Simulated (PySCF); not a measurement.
PySCF input (TPSS/def2-TZVPD):

```python
from pyscf import gto, scf, dft

mol = gto.M(
    atom='''
    P    -0.00000000   -0.00000000   -0.51471897
    O     0.00000000    0.00000000    0.96509806
    ''',
    basis='def2-tzvpd',
    charge=0,
    spin=1,
    symmetry='C2v',
    verbose=4,
)

mf = dft.UKS(mol, xc='tpss').density_fit(auxbasis='def2-universal-jkfit')
mf.grids.level = 3
mf.conv_tol = 1e-9
mf.max_cycle = 100
mf.max_memory = 1500
mf.kernel()
if not mf.converged:
    mf = mf.newton()
    mf.kernel(mf.make_rdm1())
mf.analyze()
```

Output:

```
PySCF version 2.14.0

[INPUT] verbose = 4
[INPUT] num. atoms = 2
[INPUT] num. electrons = 23
[INPUT] charge = 0
[INPUT] spin (= nelec alpha-beta = 2S) = 1
[INPUT] symmetry C2v subgroup None
[INPUT] Mole.unit = angstrom
[INPUT] Symbol           X                Y                Z      unit          X                Y                Z       unit  Magmom
[INPUT]  1 P      0.000000000000   0.000000000000  -0.514718970000 AA    0.000000000000   0.000000000000  -0.972677884418 Bohr   0.0
[INPUT]  2 O      0.000000000000   0.000000000000   0.965098060000 AA    0.000000000000   0.000000000000   1.823771016749 Bohr   0.0

nuclear repulsion = 42.9115654321129
point group symmetry = Coov, use subgroup C2v
symmetry origin: [ 0.00000000e+00  0.00000000e+00 -5.75134043e-09]
symmetry axis x: [1. 0. 0.]
symmetry axis y: [0. 1. 0.]
symmetry axis z: [0. 0. 1.]
num. orbitals of irrep A1 = 37
num. orbitals of irrep A2 = 8
num. orbitals of irrep B1 = 19
num. orbitals of irrep B2 = 19
number of shells = 29
number of NR pGTOs = 124
number of NR cGTOs = 83
basis = def2-tzvpd
ecp = {}

******** <class 'pyscf.df.df_jk.DFSymAdaptedUKS'> ********
method = DFSymAdaptedUKS
initial guess = minao
damping factor = 0
level_shift factor = 0
DIIS = <class 'pyscf.scf.diis.CDIIS'>
diis_start_cycle = 1
diis_space = 8
diis_damp = 0
SCF conv_tol = 1e-09
SCF conv_tol_grad = None
SCF max_cycles = 100
direct_scf = False
number electrons alpha = 12  beta = 11
XC library pyscf.dft.libxc version 7.1.2
    S. Lehtola, C. Steigemann, M. J. T. Oliveira, and M. A. L. Marques,  SoftwareX 7, 1–5 (2018)
XC functionals = tpss
    J. Tao, J. P. Perdew, V. N. Staroverov, and G. E. Scuseria,  Phys. Rev. Lett. 91, 146401 (2003)
    J. P. Perdew, J. Tao, V. N. Staroverov, and G. E. Scuseria,  J. Chem. Phys. 120, 6898 (2004)
    J. Tao, J. P. Perdew, V. N. Staroverov, and G. E. Scuseria,  Phys. Rev. Lett. 91, 146401 (2003)
    J. P. Perdew, J. Tao, V. N. Staroverov, and G. E. Scuseria,  J. Chem. Phys. 120, 6898 (2004)
radial grids:
    Treutler-Ahlrichs [JCP 102, 346 (1995); DOI:10.1063/1.469408] (M4) radial grids

becke partition: Becke, JCP 88, 2547 (1988); DOI:10.1063/1.454033
pruning grids: <function nwchem_prune>
grids dens level: 3
symmetrized grids: C2v
atomic radii adjust function: <function treutler_atomic_radii_adjust>
small_rho_cutoff = 0
Freeze 0 electrons in irreps []
[...]
beta  HOMO (B1) = -0.333251712183452  LUMO (B2) = -0.148232098838126
  HOMO = -0.175162597268  LUMO = -0.157934751596  gap/eV = 0.46879
Extra cycle  E= -416.619014044203  delta_E= -2.57e-11  |g|= 2.76e-06  |ddm|= 7.96e-06
converged SCF energy = -416.619014044203  <S^2> = 0.75514203  2S+1 = 2.0051354
**** SCF Summaries ****
Total Energy =                        -416.619014044202629
Nuclear Repulsion Energy =              42.911565432112923
One-electron Energy =                 -660.527757505830550
Two-electron Energy =                  200.997178029514970
Two-electron Coulomb Energy =          232.818614248816402
DFT Exchange-Correlation Energy =      -31.821436219301443
HOMO-LUMO gap [eV] =                     0.468793558871485
Wave-function symmetry = B1
alpha occupancy for each irrep:     A1   A2   B1   B2
                                     7    0    3    2
beta  occupancy for each irrep:     A1   A2   B1   B2
                                     7    0    2    2
**** MO energy ****
alpha MO #1 (A1 #1), energy= -76.656941370487 occ= 1
alpha MO #2 (A1 #2), energy= -18.9262995229943 occ= 1
alpha MO #3 (A1 #3), energy= -6.42825652621254 occ= 1
alpha MO #4 (B2 #1), energy= -4.61005838194076 occ= 1
alpha MO #5 (B1 #1), energy= -4.60451247571974 occ= 1
alpha MO #6 (A1 #4), energy= -4.60236507729881 occ= 1
alpha MO #7 (A1 #5), energy= -0.962898209492728 occ= 1
alpha MO #8 (A1 #6), energy= -0.51577826308619 occ= 1
alpha MO #9 (B1 #2), energy= -0.365389576848193 occ= 1
alpha MO #10 (B2 #2), energy= -0.36151304355272 occ= 1
alpha MO #11 (A1 #7), energy= -0.354477880138006 occ= 1
alpha MO #12 (B1 #3), energy= -0.17516259726768 occ= 1
alpha MO #13 (B2 #3), energy= -0.157934751595764 occ= 0
alpha MO #14 (A1 #8), energy= -0.0163859159187656 occ= 0
alpha MO #15 (A1 #9), energy= 0.0182549846930512 occ= 0
alpha MO #16 (B2 #4), energy= 0.0728081906422968 occ= 0
alpha MO #17 (B1 #4), energy= 0.0733661259273148 occ= 0
alpha MO #18 (A1 #10), energy= 0.0799506812475661 occ= 0
alpha MO #19 (A2 #1), energy= 0.0878133949808694 occ= 0
alpha MO #20 (A1 #11), energy= 0.0897714564223602 occ= 0
alpha MO #21 (B1 #5), energy= 0.141973884444116 occ= 0
alpha MO #22 (B2 #5), energy= 0.144692336527752 occ= 0
alpha MO #23 (A1 #12), energy= 0.181075162492826 occ= 0
alpha MO #24 (A1 #13), energy= 0.218523235160693 occ= 0
alpha MO #25 (B1 #6), energy= 0.305457310547325 occ= 0
alpha MO #26 (B2 #6), energy= 0.307579537176602 occ= 0
alpha MO #27 (A2 #2), energy= 0.341113022352273 occ= 0
alpha MO #28 (A1 #14), energy= 0.343276992144679 occ= 0
alpha MO #29 (A1 #15), energy= 0.358376682212504 occ= 0
alpha MO #30 (B2 #7), energy= 0.377028927054455 occ= 0
alpha MO #31 (B1 #7), energy= 0.377682488491924 occ= 0
alpha MO #32 (A1 #16), energy= 0.40758377406896 occ= 0
alpha MO #33 (A2 #3), energy= 0.421249683964844 occ= 0
alpha MO #34 (A1 #17), energy= 0.422492051631047 occ= 0
alpha MO #35 (B1 #8), energy= 0.519102427141753 occ= 0
alpha MO #36 (B2 #8), energy= 0.519954276425912 occ= 0
alpha MO #37 (A1 #18), energy= 0.647112144888069 occ= 0
alpha MO #38 (A1 #19), energy= 0.700186624403997 occ= 0
alpha MO #39 (B2 #9), energy= 0.745169024915072 occ= 0
alpha MO #40 (B1 #9), energy= 0.74876052998166 occ= 0
alpha MO #41 (A1 #20), energy= 0.783868704629519 occ= 0
alpha MO #42 (A1 #21), energy= 0.942291924579351 occ= 0
alpha MO #43 (B2 #10), energy= 1.22776242613571 occ= 0
alpha MO #44 (B1 #10), energy= 1.23212498059876 occ= 0
alpha MO #45 (B1 #11), energy= 1.26741496641056 occ= 0
alpha MO #46 (B2 #11), energy= 1.26867298218011 occ= 0
alpha MO #47 (A2 #4), energy= 1.27288741356827 occ= 0
alpha MO #48 (A1 #22), energy= 1.27653503015039 occ= 0
alpha MO #49 (A1 #23), energy= 1.31732655513675 occ= 0
alpha MO #50 (A2 #5), energy= 1.31904156012915 occ= 0
alpha MO #51 (A1 #24), energy= 1.32141467551038 occ= 0
alpha MO #52 (B2 #12), energy= 1.4392694291728 occ= 0
alpha MO #53 (B1 #12), energy= 1.45328100884789 occ= 0
alpha MO #54 (B2 #13), energy= 1.61888306455846 occ= 0
alpha MO #55 (B1 #13), energy= 1.62820682685969 occ= 0
alpha MO #56 (A1 #25), energy= 1.7068807104553 occ= 0
alpha MO #57 (A2 #6), energy= 1.73436395307266 occ= 0
alpha MO #58 (A1 #26), energy= 1.7355557203213 occ= 0
alpha MO #59 (A1 #27), energy= 1.99167441549901 occ= 0
alpha MO #60 (B2 #14), energy= 2.1486231991434 occ= 0
alpha MO #61 (B1 #14), energy= 2.1540117357904 occ= 0
alpha MO #62 (A1 #28), energy= 2.25107105675747 occ= 0
alpha MO #63 (B2 #15), energy= 2.77087879843904 occ= 0
alpha MO #64 (B1 #15), energy= 2.77210022538322 occ= 0
alpha MO #65 (A1 #29), energy= 2.96637140030632 occ= 0
alpha MO #66 (A1 #30), energy= 3.61865447100143 occ= 0
alpha MO #67 (B1 #16), energy= 5.09017340187724 occ= 0
alpha MO #68 (B2 #16), energy= 5.09021475183434 occ= 0
alpha MO #69 (A2 #7), energy= 5.17344160257198 occ= 0
alpha MO #70 (A1 #31), energy= 5.17372254752105 occ= 0
alpha MO #71 (B2 #17), energy= 5.32248598849737 occ= 0
alpha MO #72 (B1 #17), energy= 5.33102222502172 occ= 0
alpha MO #73 (A1 #32), energy= 5.47053640128919 occ= 0
alpha MO #74 (A2 #8), energy= 6.30099993708494 occ= 0
alpha MO #75 (A1 #33), energy= 6.30108534246757 occ= 0
alpha MO #76 (B2 #18), energy= 6.55235429014393 occ= 0
alpha MO #77 (B1 #18), energy= 6.5548479667025 occ= 0
alpha MO #78 (A1 #34), energy= 6.86710513199629 occ= 0
alpha MO #79 (B2 #19), energy= 7.16992233008547 occ= 0
alpha MO #80 (B1 #19), energy= 7.18106113524629 occ= 0
alpha MO #81 (A1 #35), energy= 7.81554158034208 occ= 0
alpha MO #82 (A1 #36), energy= 14.835369148858 occ= 0
alpha MO #83 (A1 #37), energy= 43.4795857251256 occ= 0
beta  MO #1 (A1 #1), energy= -76.6538223151982 occ= 1
beta  MO #2 (A1 #2), energy= -18.9196651212444 occ= 1
beta  MO #3 (A1 #3), energy= -6.42553154847186 occ= 1
beta  MO #4 (B2 #1), energy= -4.60845525636909 occ= 1
beta  MO #5 (A1 #4), energy= -4.60089334392563 occ= 1
beta  MO #6 (B1 #1), energy= -4.59558575115731 occ= 1
beta  MO #7 (A1 #5), energy= -0.952462643223335 occ= 1
beta  MO #8 (A1 #6), energy= -0.491097851046149 occ= 1
beta  MO #9 (B2 #2), energy= -0.357419477122046 occ= 1
beta  MO #10 (A1 #7), energy= -0.341076860434683 occ= 1
beta  MO #11 (B1 #2), energy= -0.333251712183452 occ= 1
beta  MO #12 (B2 #3), energy= -0.148232098838126 occ= 0
beta  MO #13 (B1 #3), energy= -0.112046981477644 occ= 0
beta  MO #14 (A1 #8), energy= -0.00910514882459532 occ= 0
beta  MO #15 (A1 #9), energy= 0.026747016044438 occ= 0
beta  MO #16 (B2 #4), energy= 0.074198143773569 occ= 0
beta  MO #17 (B1 #4), energy= 0.0797060770512514 occ= 0
beta  MO #18 (A1 #10), energy= 0.0816705423327832 occ= 0
beta  MO #19 (A2 #1), energy= 0.105656542387769 occ= 0
[...]
```
